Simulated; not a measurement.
Reactions of `[F][In]([Cl])[Cl]`.

Computed with an electronic-structure code on PBE0-D4/def2-TZVP structures; ΔE is electronic, products minus reactants. CCSD(T)/CBS adds triple-zeta CCSD(T) − MP2 to the extrapolated MP2 energy (def2 sets, frozen cores). This one scheme is used for every species. Elements past krypton have def2 core potentials. For Ga, In, Se, Sn outer-core shells are correlated without core-valence functions, which leaves a few kJ/mol of doubt a bond. Scalar relativity is left out up to krypton. Each species was taken in one conformer, which may not be the lowest.

(1) Order these by ΔE at CCSD(T)/CBS, lowest first. (Estimate.)
A. `[F][In]([Cl])[Cl]` + acetylene → `C#[C][In]([F])[Cl]` + HCl
B. `[F][In]([Cl])[Cl]` + HCl → `[Cl][In]([Cl])[Cl]` + H–F
C. `[F][In]([Cl])[Cl]` + CH₃NH₂ → `C[NH][In]([Cl])[Cl]` + H–F
D. `[F][In]([Cl])[Cl]` + `C#[C][Sn]([Cl])([Cl])[Cl]` → `C#[C][In]([F])[Cl]` + tin tetrachloride
E. `[F][In]([Cl])[Cl]` + `[F][Ga]([F])[SeH]` → `[F][In]([Cl])[SeH]` + `[F][Ga]([F])[Cl]`
F. `[F][In]([Cl])[Cl]` + CH₃SH → `C[S][In]([Cl])[Cl]` + H–F

Largest T1 diagnostic: 0.015, for `C#[C][In]([F])[Cl]`.

## Answers

(1) B (-63.3 kJ/mol), F (-48.1 kJ/mol), E (-8.6 kJ/mol), D (+11.0 kJ/mol), C (+26.3 kJ/mol), A (+76.3 kJ/mol).

Wall-clock times of runs on species here (2 to 9 atoms): PBE0-D4/def2-TZVP relaxation (15 runs), 0.65 to 99 s each; PBE0-D4/def2-TZVP vibrational analysis (14 runs), 1.2 s to 3.1 min each. They ran on 2 to 4 threads of various AMD EPYC, Arm Neoverse and Intel Xeon processors (where recorded). Some hosts were shared with other jobs. The program was a development build.
